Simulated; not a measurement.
No47+, configuration [Kr] 4d10 4f9 (the NIST ground configuration). Calculated with a radial shooting solver on a logarithmic mesh with Libxc functionals: Dirac Kohn-Sham, relativistic LDA (MacDonald-Vosko exchange, VWN5 correlation), spin-unpolarised, spherical densities, finite nucleus; open shells fill j = l - 1/2 first; Fermi nuclear charge, rms radius 5.9 fm (estimated from 0.836 A^(1/3) + 0.57 fm).

Unscreened Slater integrals over Kohn-Sham orbitals (eV). Large and small components are both included.

\begin{tabular}{lr}
integral & value \\ \hline
F0(4f7/2,4f7/2) & 90.600 \\
F2(4f7/2,4f7/2) & 48.404 \\
F4(4f7/2,4f7/2) & 31.694 \\
F6(4f7/2,4f7/2) & 23.225 \\
F0(4f7/2,4f5/2) & 91.291 \\
F2(4f7/2,4f5/2) & 48.653 \\
F4(4f7/2,4f5/2) & 31.829 \\
G2(4f7/2,4f5/2) & 47.968 \\
G4(4f7/2,4f5/2) & 31.401 \\
G6(4f7/2,4f5/2) & 23.007 \\
F0(4f7/2,4d5/2) & 85.960 \\
F2(4f7/2,4d5/2) & 42.670 \\
F4(4f7/2,4d5/2) & 27.647 \\
G1(4f7/2,4d5/2) & 43.139 \\
G3(4f7/2,4d5/2) & 29.910 \\
G5(4f7/2,4d5/2) & 22.017 \\
F0(4f7/2,4d3/2) & 87.502 \\
F2(4f7/2,4d3/2) & 43.735 \\
G3(4f7/2,4d3/2) & 31.052 \\
G5(4f7/2,4d3/2) & 22.760 \\
F0(4f5/2,4f5/2) & 92.005 \\
F2(4f5/2,4f5/2) & 48.933 \\
F4(4f5/2,4f5/2) & 31.988 \\
F0(4f5/2,4d5/2) & 86.535 \\
F2(4f5/2,4d5/2) & 42.637 \\
F4(4f5/2,4d5/2) & 27.521 \\
G1(4f5/2,4d5/2) & 42.486 \\
G3(4f5/2,4d5/2) & 29.474 \\
G5(4f5/2,4d5/2) & 21.699 \\
F0(4f5/2,4d3/2) & 88.116 \\
F2(4f5/2,4d3/2) & 43.745 \\
G1(4f5/2,4d3/2) & 45.266 \\
G3(4f5/2,4d3/2) & 31.096 \\
F0(4d5/2,4d5/2) & 83.431 \\
F2(4d5/2,4d5/2) & 42.390 \\
F4(4d5/2,4d5/2) & 28.794 \\
F0(4d5/2,4d3/2) & 84.767 \\
F2(4d5/2,4d3/2) & 42.886 \\
G2(4d5/2,4d3/2) & 42.426 \\
G4(4d5/2,4d3/2) & 28.836 \\
F0(4d3/2,4d3/2) & 86.200 \\
F2(4d3/2,4d3/2) & 43.550 \\
\end{tabular}

The calculation behind this needed 0.1 s on one thread (processor not recorded).
